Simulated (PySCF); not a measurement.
PySCF job for MgClBr, SMILES [Cl][Mg][Br], PBE0/def2-TZVPD. Coordinates come from a B3LYP-D3(BJ)/def2-TZVP optimisation.

```python
import numpy as np
from pyscf import gto, scf, dft, lo
from pyscf.data import radii
from pyscf.prop.polarizability import rks as pol

mol = gto.M(
    atom='''
    Mg    0.00000000    0.00000000   -0.69375143
    Cl    0.00000000    0.00000000   -2.87033604
    Br    0.00000000    0.00000000    1.63202085
    ''',
    basis='def2-TZVPD',
    charge=0,
    spin=0,
    symmetry=True,
    symmetry_subgroup='C2v',
    max_memory=1600,
    verbose=4,
)
mf = dft.RKS(mol, xc='pbe0').density_fit(auxbasis='def2-universal-jkfit')
mf.grids.level = 3
mf.conv_tol = 1e-10
mf.max_cycle = 100
mf.kernel()
mf.analyze()

dm = mf.make_rdm1()
dma, dmb = (dm[0], dm[1]) if dm.ndim == 3 else (dm / 2, dm / 2)
S, Zs, sl = mol.intor('int1e_ovlp'), mol.atom_charges(), mol.aoslice_by_atom()[:, 2:]
def atom_sum(d, blocks=sl):
    return np.array([d[p0:p1].sum() for p0, p1 in blocks])
pop = {'Mulliken': (atom_sum(np.diag(dma @ S)), atom_sum(np.diag(dmb @ S)))}
for name, c in (('lowdin', lo.orth_ao(mol, 'lowdin', pre_orth_ao=None)), ('meta_lowdin', lo.orth_ao(mol, 'meta_lowdin'))):
    c = S @ c
    pop[name] = (atom_sum(np.diag(c.T @ dma @ c)), atom_sum(np.diag(c.T @ dmb @ c)))
orbo = mf.mo_coeff[:, mf.mo_occ > 0]
c = S @ lo.vec_lowdin(lo.iao.iao(mol, orbo), S)
ref = lo.iao.reference_mol(mol).aoslice_by_atom()[:, 2:]
pop['IAO'] = (atom_sum(np.diag(c.T @ dma @ c), ref), atom_sum(np.diag(c.T @ dmb @ c), ref))
for name, (a, b) in pop.items():
    print(name, 'charges', (Zs - a - b).round(4), 'spin', (a - b).round(4))
PS, RS = (dma + dmb) @ S, (dma - dmb) @ S
mayer = np.array([[(PS[a:b, c:d] * PS[c:d, a:b].T + RS[a:b, c:d] * RS[c:d, a:b].T).sum() for c, d in sl] for a, b in sl])
c = S @ lo.orth_ao(mol, 'lowdin', pre_orth_ao=None)
wa, wb = c.T @ dma @ c, c.T @ dmb @ c
wiberg = np.array([[2 * (wa[a:b, e:f]**2 + wb[a:b, e:f]**2).sum() for e, f in sl] for a, b in sl])
for i in range(mol.natm):
    for j in range(i):
        if max(mayer[i, j], wiberg[i, j]) > 0.1:
            print(f'bond order {mol.atom_symbol(j)}{j + 1}-{mol.atom_symbol(i)}{i + 1}: Mayer {mayer[i, j]:.3f}, Wiberg (Lowdin) {wiberg[i, j]:.3f}')
# multipoles about the centre of nuclear charge
Zn = np.array([gto.charge(mol.atom_pure_symbol(i)) for i in range(mol.natm)])
O = Zn @ mol.atom_coords() / Zn.sum()
R = mol.atom_coords() - O
with mol.with_common_orig(O):
    r, rr = mol.intor('int1e_r'), mol.intor('int1e_rr').reshape(3, 3, mol.nao, mol.nao)
dip = (Zs @ R - np.einsum('xij,ij->x', r, dma + dmb)) * 2.541746473
q2 = np.einsum('a,ax,ay->xy', Zs, R, R) - np.einsum('xyij,ij->xy', rr, dma + dmb)
quad = (1.5 * q2 - 0.5 * np.trace(q2) * np.eye(3)) * 1.3450342
print('dipole / D', dip.round(4), 'traceless quadrupole (Buckingham) / D A', quad.round(4))
# charges fitted to the electrostatic potential on shells of 1.4 to 2.0 van der Waals radii
rv = radii.VDW[Zn]
leb = dft.LebedevGrid.MakeAngularGrid(50)[:, :3]
pts = np.vstack([p for s in (1.4, 1.6, 1.8, 2.0) for i in range(mol.natm) for p in [mol.atom_coord(i) + s * rv[i] * leb]
                 for p in [p[(np.linalg.norm(p[:, None] - mol.atom_coords(), axis=2) >= s * rv - 1e-6).all(1)]]])
A = 1 / np.linalg.norm(pts[:, None] - mol.atom_coords(), axis=2)
V = A @ Zs - np.hstack([np.einsum('gij,ij->g', mol.intor('int1e_grids', grids=p), dma + dmb) for p in np.array_split(pts, 40)])
n = mol.natm
esp = np.linalg.solve(np.block([[A.T @ A, np.ones((n, 1))], [np.ones((1, n)), np.zeros((1, 1))]]), np.r_[A.T @ V, mol.charge])[:n]
print('ESP charges', esp.round(4))
p = pol.Polarizability(mf)
p.max_cycle_cphf = 60
try:
    alpha = p.polarizability()
except RuntimeError as err:
    print('polarisability failed:', err)
```

Log of the run:

```
PySCF version 2.14.0

[INPUT] verbose = 4
[INPUT] num. atoms = 3
[INPUT] num. electrons = 64
[INPUT] charge = 0
[INPUT] spin (= nelec alpha-beta = 2S) = 0
[INPUT] symmetry True subgroup C2v
[INPUT] Mole.unit = angstrom
[INPUT] Symbol           X                Y                Z      unit          X                Y                Z       unit  Magmom
[INPUT]  1 Mg     0.000000000000   0.000000000000  -0.693751430000 AA    0.000000000000   0.000000000000  -1.311000201225 Bohr   0.0
[INPUT]  2 Cl     0.000000000000   0.000000000000  -2.870336040000 AA    0.000000000000   0.000000000000  -5.424149001069 Bohr   0.0
[INPUT]  3 Br     0.000000000000   0.000000000000   1.632020850000 AA    0.000000000000   0.000000000000   3.084072436080 Bohr   0.0

nuclear repulsion = 215.090958682092
point group symmetry = Coov, use subgroup C2v
symmetry origin: [ 0.00000000e+00  0.00000000e+00 -2.65742761e-09]
symmetry axis x: [1. 0. 0.]
symmetry axis y: [0. 1. 0.]
symmetry axis z: [0. 0. 1.]
num. orbitals of irrep A1 = 61
num. orbitals of irrep A2 = 13
num. orbitals of irrep B1 = 32
num. orbitals of irrep B2 = 32
number of shells = 48
number of NR pGTOs = 240
number of NR cGTOs = 138
basis = def2-TZVPD
ecp = {}


[settings echo left out]
init E= -3233.04513652324
HOMO (B2) = -0.346096898226589  LUMO (A1) = -0.102355382916375  gap/eV = 6.63254
cycle= 1 E= -3234.00691771686  delta_E= -0.962  |g|= 0.397  |ddm|= 1.77
HOMO (B2) = -0.276154138454761  LUMO (A1) = -0.0744258556863748  gap/eV = 5.48931
cycle= 2 E= -3234.00173208883  delta_E= 0.00519  |g|= 0.416  |ddm|= 1.04
HOMO (B2) = -0.310309644383626  LUMO (A1) = -0.0679046477873833  gap/eV = 6.59618
cycle= 3 E= -3234.04809719591  delta_E= -0.0464  |g|= 0.0713  |ddm|= 0.568
HOMO (B2) = -0.313711919259148  LUMO (A1) = -0.0696102227301267  gap/eV = 6.64235
cycle= 4 E= -3234.04869233131  delta_E= -0.000595  |g|= 0.00807  |ddm|= 0.0462
HOMO (B2) = -0.31429830995542  LUMO (A1) = -0.068844990072602  gap/eV = 6.67913
[...]
MO #33 (A1 #18), energy= -0.0688608707240093 occ= 0
MO #34 (B1 #8), energy= -0.0154755577846224 occ= 0
MO #35 (B2 #8), energy= -0.0154755577846224 occ= 0
MO #36 (A1 #19), energy= 0.0206034171822133 occ= 0
MO #37 (A1 #20), energy= 0.0406411287653562 occ= 0
MO #38 (B1 #9), energy= 0.0474040615956248 occ= 0
MO #39 (B2 #9), energy= 0.0474040615956248 occ= 0
MO #40 (A1 #21), energy= 0.0626855406205579 occ= 0
MO #41 (B1 #10), energy= 0.0630779420168679 occ= 0
MO #42 (B2 #10), energy= 0.0630779420168661 occ= 0
MO #43 (A1 #22), energy= 0.0837828829545437 occ= 0
MO #44 (A2 #2), energy= 0.0855643045797905 occ= 0
MO #45 (A1 #23), energy= 0.0855643545462689 occ= 0
MO #46 (B1 #11), energy= 0.104566341887042 occ= 0
MO #47 (B2 #11), energy= 0.104566341886999 occ= 0
MO #48 (B1 #12), energy= 0.156442765309681 occ= 0
MO #49 (B2 #12), energy= 0.156442765309681 occ= 0
MO #50 (A1 #24), energy= 0.158180031635911 occ= 0
MO #51 (A2 #3), energy= 0.158180060737719 occ= 0
MO #52 (A1 #25), energy= 0.158813963984612 occ= 0
MO #53 (A1 #26), energy= 0.17220822054302 occ= 0
MO #54 (A1 #27), energy= 0.203286340070008 occ= 0
MO #55 (B1 #13), energy= 0.24056476942377 occ= 0
MO #56 (B2 #13), energy= 0.240564769423768 occ= 0
MO #57 (A1 #28), energy= 0.247052929502359 occ= 0
MO #58 (A2 #4), energy= 0.247052956494483 occ= 0
MO #59 (A1 #29), energy= 0.256123243564277 occ= 0
MO #60 (A1 #30), energy= 0.268071751426811 occ= 0
MO #61 (B1 #14), energy= 0.269714646639789 occ= 0
MO #62 (B2 #14), energy= 0.269714646639802 occ= 0
MO #63 (A1 #31), energy= 0.312371455112089 occ= 0
MO #64 (B1 #15), energy= 0.360668480637141 occ= 0
MO #65 (B2 #15), energy= 0.360668480637131 occ= 0
MO #66 (A1 #32), energy= 0.429522237759375 occ= 0
MO #67 (B1 #16), energy= 0.451675307960441 occ= 0
MO #68 (B2 #16), energy= 0.451675307960423 occ= 0
MO #69 (A2 #5), energy= 0.45966046001673 occ= 0
MO #70 (A1 #33), energy= 0.459660668717895 occ= 0
MO #71 (B1 #17), energy= 0.464260926046666 occ= 0
MO #72 (B2 #17), energy= 0.464260926046617 occ= 0
MO #73 (A1 #34), energy= 0.525738400637469 occ= 0
MO #74 (A1 #35), energy= 0.575019384085194 occ= 0
MO #75 (A2 #6), energy= 0.575019653927217 occ= 0
MO #76 (A1 #36), energy= 0.583072399798704 occ= 0
MO #77 (B1 #18), energy= 0.597847908017734 occ= 0
MO #78 (B2 #18), energy= 0.5978479080177 occ= 0
MO #79 (A1 #37), energy= 0.63839297919958 occ= 0
MO #80 (A2 #7), energy= 0.638393492952005 occ= 0
MO #81 (A1 #38), energy= 0.667475605470315 occ= 0
MO #82 (B1 #19), energy= 0.700602697432769 occ= 0
MO #83 (B2 #19), energy= 0.700602697432705 occ= 0
MO #84 (B1 #20), energy= 0.74612799238802 occ= 0
MO #85 (B2 #20), energy= 0.746127992388022 occ= 0
MO #86 (A1 #39), energy= 0.767753212620459 occ= 0
MO #87 (A1 #40), energy= 0.905049353834386 occ= 0
MO #88 (A1 #41), energy= 1.06111710582858 occ= 0
MO #89 (A1 #42), energy= 1.18689663042391 occ= 0
MO #90 (A2 #8), energy= 1.51835823500776 occ= 0
MO #91 (A1 #43), energy= 1.51836088462889 occ= 0
MO #92 (B1 #21), energy= 1.53306661110894 occ= 0
MO #93 (B2 #21), energy= 1.53306661110894 occ= 0
MO #94 (A2 #9), energy= 1.53659146678254 occ= 0
MO #95 (A1 #44), energy= 1.5365918723805 occ= 0
MO #96 (B1 #22), energy= 1.54138352428 occ= 0
MO #97 (B2 #22), energy= 1.54138352428001 occ= 0
MO #98 (A1 #45), energy= 1.54930199664213 occ= 0
MO #99 (B1 #23), energy= 1.63870089854519 occ= 0
MO #100 (B2 #23), energy= 1.63870089854519 occ= 0
MO #101 (B1 #24), energy= 1.76812003699069 occ= 0
MO #102 (B2 #24), energy= 1.76812003699069 occ= 0
MO #103 (A1 #46), energy= 1.82611391278193 occ= 0
MO #104 (B1 #25), energy= 1.84340324782229 occ= 0
MO #105 (B2 #25), energy= 1.84340324782227 occ= 0
MO #106 (A1 #47), energy= 1.92858951347076 occ= 0
MO #107 (A1 #48), energy= 1.94225143650951 occ= 0
MO #108 (A2 #10), energy= 1.94226061447838 occ= 0
MO #109 (B1 #26), energy= 2.00398958570807 occ= 0
MO #110 (B2 #26), energy= 2.00398958570807 occ= 0
MO #111 (A1 #49), energy= 2.04305936120635 occ= 0
MO #112 (A1 #50), energy= 2.10148865891109 occ= 0
MO #113 (A2 #11), energy= 2.10148970004415 occ= 0
MO #114 (B1 #27), energy= 2.10783735555958 occ= 0
MO #115 (B2 #27), energy= 2.10783735555958 occ= 0
MO #116 (A1 #51), energy= 2.16896655555052 occ= 0
MO #117 (B1 #28), energy= 2.19537405676831 occ= 0
MO #118 (B2 #28), energy= 2.19537405676831 occ= 0
MO #119 (B1 #29), energy= 2.453241942583 occ= 0
MO #120 (B2 #29), energy= 2.45324194258294 occ= 0
MO #121 (A1 #52), energy= 2.46199843143718 occ= 0
MO #122 (A1 #53), energy= 2.69832018076255 occ= 0
MO #123 (A1 #54), energy= 4.15859148394182 occ= 0
MO #124 (A2 #12), energy= 4.15859170759589 occ= 0
MO #125 (B1 #30), energy= 4.19814735217216 occ= 0
MO #126 (B2 #30), energy= 4.19814735217217 occ= 0
MO #127 (A1 #55), energy= 4.21616124543184 occ= 0
MO #128 (A1 #56), energy= 5.06905591595032 occ= 0
MO #129 (A1 #57), energy= 6.39888124946812 occ= 0
MO #130 (A2 #13), energy= 6.3988834382116 occ= 0
MO #131 (B1 #31), energy= 6.44426956360246 occ= 0
MO #132 (B2 #31), energy= 6.44426956360247 occ= 0
MO #133 (A1 #58), energy= 6.70500068572035 occ= 0
MO #134 (A1 #59), energy= 7.57133884401078 occ= 0
MO #135 (B1 #32), energy= 10.9088837104949 occ= 0
MO #136 (B2 #32), energy= 10.908883710495 occ= 0
MO #137 (A1 #60), energy= 11.0326267409338 occ= 0
MO #138 (A1 #61), energy= 25.1126348793677 occ= 0
 ** Mulliken pop on meta-lowdin orthogonal AOs  **
 ** Mulliken pop  **
pop of  0 Mg 1s           1.99999
pop of  0 Mg 2s           1.99975
pop of  0 Mg 3s           0.41432
pop of  0 Mg 4s           0.00753
pop of  0 Mg 5s           0.00017
pop of  0 Mg 2px          1.99987
pop of  0 Mg 2py          1.99987
pop of  0 Mg 2pz          1.99989
pop of  0 Mg 3px          0.01495
pop of  0 Mg 3py          0.01495
pop of  0 Mg 3pz          0.00949
pop of  0 Mg 4px          0.00130
pop of  0 Mg 4py          0.00130
pop of  0 Mg 4pz          0.00588
pop of  0 Mg 5px          0.00289
pop of  0 Mg 5py          0.00289
pop of  0 Mg 5pz          0.00376
pop of  0 Mg 6px          0.00009
pop of  0 Mg 6py          0.00009
pop of  0 Mg 6pz          0.00395
pop of  0 Mg 3dxy         0.00000
pop of  0 Mg 3dyz         0.00098
pop of  0 Mg 3dz^2        0.00104
pop of  0 Mg 3dxz         0.00098
pop of  0 Mg 3dx2-y2      0.00000
pop of  0 Mg 4dxy         0.00000
pop of  0 Mg 4dyz         0.00669
pop of  0 Mg 4dz^2        0.00364
pop of  0 Mg 4dxz         0.00669
pop of  0 Mg 4dx2-y2      0.00000
pop of  0 Mg 5dxy         0.00000
pop of  0 Mg 5dyz         0.00077
pop of  0 Mg 5dz^2        0.00085
pop of  0 Mg 5dxz         0.00077
pop of  0 Mg 5dx2-y2      0.00000
pop of  1 Cl 1s           1.99999
pop of  1 Cl 2s           1.99975
pop of  1 Cl 3s           1.94782
pop of  1 Cl 4s           0.00349
pop of  1 Cl 5s           0.00075
pop of  1 Cl 6s           0.00042
pop of  1 Cl 2px          1.99994
pop of  1 Cl 2py          1.99994
pop of  1 Cl 2pz          1.99993
pop of  1 Cl 3px          1.97454
pop of  1 Cl 3py          1.97454
pop of  1 Cl 3pz          1.82309
pop of  1 Cl 4px          0.00346
pop of  1 Cl 4py          0.00346
pop of  1 Cl 4pz          0.00087
pop of  1 Cl 5px          0.00018
pop of  1 Cl 5py          0.00018
pop of  1 Cl 5pz          0.00166
pop of  1 Cl 6px          0.00019
pop of  1 Cl 6py          0.00019
pop of  1 Cl 6pz          0.00077
pop of  1 Cl 7px          0.00004
pop of  1 Cl 7py          0.00004
pop of  1 Cl 7pz          0.00018
pop of  1 Cl 3dxy         0.00000
pop of  1 Cl 3dyz         0.00502
pop of  1 Cl 3dz^2        0.00916
pop of  1 Cl 3dxz         0.00502
pop of  1 Cl 3dx2-y2      0.00000
pop of  1 Cl 4dxy         0.00000
pop of  1 Cl 4dyz         0.00257
pop of  1 Cl 4dz^2        0.00134
pop of  1 Cl 4dxz         0.00257
pop of  1 Cl 4dx2-y2      0.00000
pop of  1 Cl 5dxy         0.00000
pop of  1 Cl 5dyz         0.00116
pop of  1 Cl 5dz^2        0.00037
pop of  1 Cl 5dxz         0.00116
pop of  1 Cl 5dx2-y2      0.00000
pop of  1 Cl 4f-3         0.00000
pop of  1 Cl 4f-2         0.00000
pop of  1 Cl 4f-1         0.00021
pop of  1 Cl 4f+0         0.00046
pop of  1 Cl 4f+1         0.00021
pop of  1 Cl 4f+2         0.00000
pop of  1 Cl 4f+3         0.00000
pop of  2 Br 1s           1.99997
pop of  2 Br 2s           1.99930
pop of  2 Br 3s           1.99930
pop of  2 Br 4s           1.96148
pop of  2 Br 5s           0.00344
pop of  2 Br 6s           0.00188
pop of  2 Br 7s           0.00089
pop of  2 Br 2px          1.99998
pop of  2 Br 2py          1.99998
pop of  2 Br 2pz          1.99998
pop of  2 Br 3px          1.99980
pop of  2 Br 3py          1.99980
pop of  2 Br 3pz          1.99976
pop of  2 Br 4px          1.97260
pop of  2 Br 4py          1.97260
pop of  2 Br 4pz          1.77763
pop of  2 Br 5px          0.00336
pop of  2 Br 5py          0.00336
pop of  2 Br 5pz          0.00086
pop of  2 Br 6px          0.00021
pop of  2 Br 6py          0.00021
pop of  2 Br 6pz          0.00195
pop of  2 Br 7px          0.00012
pop of  2 Br 7py          0.00012
pop of  2 Br 7pz          0.00061
pop of  2 Br 3dxy         1.99995
pop of  2 Br 3dyz         1.99994
pop of  2 Br 3dz^2        1.99993
pop of  2 Br 3dxz         1.99994
pop of  2 Br 3dx2-y2      1.99995
pop of  2 Br 4dxy         0.00004
pop of  2 Br 4dyz         0.00563
pop of  2 Br 4dz^2        0.01005
pop of  2 Br 4dxz         0.00563
pop of  2 Br 4dx2-y2      0.00004
pop of  2 Br 5dxy         0.00000
pop of  2 Br 5dyz         0.00225
pop of  2 Br 5dz^2        0.00108
pop of  2 Br 5dxz         0.00225
pop of  2 Br 5dx2-y2      0.00000
pop of  2 Br 6dxy         0.00000
pop of  2 Br 6dyz         0.00073
pop of  2 Br 6dz^2        0.00032
pop of  2 Br 6dxz         0.00073
pop of  2 Br 6dx2-y2      0.00000
pop of  2 Br 7dxy         0.00000
pop of  2 Br 7dyz         0.00018
pop of  2 Br 7dz^2        0.00048
pop of  2 Br 7dxz         0.00018
pop of  2 Br 7dx2-y2      0.00000
pop of  2 Br 4f-3         0.00000
pop of  2 Br 4f-2         0.00000
pop of  2 Br 4f-1         0.00034
pop of  2 Br 4f+0         0.00078
pop of  2 Br 4f+1         0.00034
pop of  2 Br 4f+2         0.00000
pop of  2 Br 4f+3         0.00000
 [note: PySCF takes these on meta-Lowdin orbitals]
 ** Mulliken atomic charges  **
charge of    0Mg =      1.49467
charge of    1Cl =     -0.76469
charge of    2Br =     -0.72999
Dipole moment(X, Y, Z, Debye):  0.00000,  0.00000,  0.16200
Mulliken charges [ 0.7569 -0.4262 -0.3307] spin [0. 0. 0.]
lowdin charges [ 0.2258 -0.1592 -0.0666] spin [0. 0. 0.]
meta_lowdin charges [ 1.4947 -0.7647 -0.73  ] spin [0. 0. 0.]
IAO charges [ 1.5713 -0.8019 -0.7694] spin [0. 0. 0.]
bond order Mg1-Cl2: Mayer 0.832, Wiberg (Lowdin) 1.578
bond order Mg1-Br3: Mayer 0.925, Wiberg (Lowdin) 1.667
bond order Cl2-Br3: Mayer -0.047, Wiberg (Lowdin) 0.141
dipole / D [0.    0.    0.162] traceless quadrupole (Buckingham) / D A [[  7.9028   0.       0.    ]
 [  0.       7.9028   0.    ]
 [  0.       0.     -15.8055]]
ESP charges [ 0.7878 -0.4105 -0.3773]
Isotropic polarizability 58.2958669097
Polarizability anisotropy 23.0855328813
```

Self-consistency was reached.

Cost: roughly 14 core-seconds.
